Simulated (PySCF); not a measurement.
# Circular dichroism and optical rotation of `CC[C@@H]1CO[Si@@H](P)O1`, C4H11O2PSi

Method: TDDFT B3LYP/def2-SVPD circular dichroism and optical rotation, one conformer, gas phase in PySCF 2.14.0. Geometry: GFN2-xTB.

Input:
```
{"job": {"kind": "ecd", "xc": "B3LYP", "basis": "def2-SVPD", "nstates": 12}, "charge": 0, "multiplicity": 1}
C     -2.477569     0.685047     0.614285
C     -1.656079    -0.357632    -0.132553
C     -0.394338     0.250990    -0.742332
C      0.465006    -0.819495    -1.448226
O      1.490440    -1.207873    -0.582157
Si     1.575019    -0.220408     0.722279
P      3.508627     0.868153     0.840443
O      0.408875     0.822730     0.255394
H     -1.865515     1.161132     1.375721
H     -3.337867     0.221579     1.090570
H     -2.830131     1.450925    -0.072884
H     -2.252158    -0.801274    -0.932732
H     -1.349239    -1.149330     0.553634
H     -0.667819     1.053095    -1.436755
H      0.915364    -0.419045    -2.361598
H     -0.131864    -1.699060    -1.700897
H      1.151032    -1.005083     1.887480
H      4.189571    -0.217413     1.358578
H      3.248840     1.392212     2.092557
```
Coordinates are in Å.

Command: `OMP_NUM_THREADS=1 python excited_run.py task.json out`

**Question.** Show the output.

**Answer.** H and L stand for HOMO and LUMO.
```
coarse grid: 16584 points
cycle   1  E = -939.7212952276  dE =  1.063e+00  |g| = 9.563e-01  |ddm| = 7.835e+00
cycle   2  E = -939.3891997907  dE =  3.321e-01  |g| = 1.619e+00  |ddm| = 4.511e+00
cycle   3  E = -939.8963341538  dE = -5.071e-01  |g| = 1.177e-01  |ddm| = 2.570e+00
cycle   4  E = -939.8988167399  dE = -2.483e-03  |g| = 5.470e-02  |ddm| = 3.057e-01
cycle   5  E = -939.8995825728  dE = -7.658e-04  |g| = 9.514e-03  |ddm| = 1.013e-01
cycle   6  E = -939.8996026365  dE = -2.006e-05  |g| = 2.911e-03  |ddm| = 2.895e-02
cycle   7  E = -939.8996042147  dE = -1.578e-06  |g| = 8.723e-04  |ddm| = 5.962e-03
final grid: 150192 points
cycle   8  E = -940.0410542572  dE = -4.971e-05  |g| = 6.368e-03  |ddm| = 1.525e-01
cycle   9  E = -940.0410458730  dE =  8.384e-06  |g| = 9.045e-03  |ddm| = 2.471e-02
cycle  10  E = -940.0410634447  dE = -1.757e-05  |g| = 1.046e-03  |ddm| = 1.409e-02
cycle  11  E = -940.0410636680  dE = -2.233e-07  |g| = 2.044e-04  |ddm| = 1.783e-03
cycle  12  E = -940.0410636761  dE = -8.137e-09  |g| = 7.398e-05  |ddm| = 5.607e-04
cycle  13  E = -940.0410636772  dE = -1.042e-09  |g| = 2.957e-05  |ddm| = 1.956e-04
cycle  14  E = -940.0410636773  dE = -1.571e-10  |g| = 6.391e-06  |ddm| = 5.391e-05
converged SCF energy = -940.0410636773

Singlet excitations and rotatory strengths (1e-40 esu^2 cm^2)
state   eV       nm     f(len)   f(vel)    R(len)    R(vel)   main configurations
  1   6.1204   202.6  0.00154  0.00151     2.704     2.911   H->L+1 0.89, H->L 0.09
  2   6.5476   189.4  0.02542  0.02896     7.758     8.361   H->L 0.74, H->L+2 0.14, H->L+1 0.08
  3   6.8350   181.4  0.01299  0.01581    -9.794    -9.651   H-1->L+1 0.77, H->L+2 0.13
  4   6.9220   179.1  0.06009  0.06397     6.235     6.775   H-1->L 0.81, H->L+2 0.13
  5   6.9658   178.0  0.20200  0.21382    30.866    29.006   H->L+2 0.48, H-1->L+1 0.16, H-1->L 0.10
  6   7.0538   175.8  0.04609  0.04869   -46.697   -46.912   H->L+4 0.56, H->L+3 0.27
  7   7.1748   172.8  0.00399  0.00426    15.362    16.042   H-2->L+1 0.80, H-2->L 0.10
  8   7.3342   169.0  0.08187  0.08261    -0.961    -0.404   H-2->L 0.77, H-2->L+1 0.09
  9   7.3957   167.6  0.02717  0.03008    -5.536    -5.692   H->L+3 0.47, H->L+4 0.29
 10   7.4540   166.3  0.01943  0.02031    10.865    10.978   H-1->L+2 0.84
 11   7.6636   161.8  0.01848  0.01921    12.610    12.705   H->L+5 0.75, H->L+3 0.08
 12   7.7150   160.7  0.00964  0.00957    20.255    20.159   H-1->L+3 0.45, H-1->L+4 0.24, H-2->L+2 0.10

Specific rotation (deg / (dm g/mL))
    nm     length   length(OI)   velocity    alpha(len)  alpha(vel)
  633.0      65.84      66.18      65.50      106.220    107.434
  589.3      77.18      77.57      76.79      106.664    107.891
  546.0      91.72      92.17      91.28      107.221    108.465
  436.0     156.53     157.20     155.98      109.561    110.873
  405.0     188.74     189.48     188.20      110.644    111.987
  365.0     249.39     250.24     248.98      112.554    113.956
  355.0     269.66     270.53     269.32      113.158    114.579
```

The molecule is flexible and this is one conformer; a measurement averages over conformers. States above about 7.2 eV (minus the energy of the highest occupied orbital) lie near or above the ionisation threshold and depend on the basis.

It took 2 min wall time on 1 thread of an Intel Xeon Platinum 8488C, shared host, peak memory 1.1 GiB.
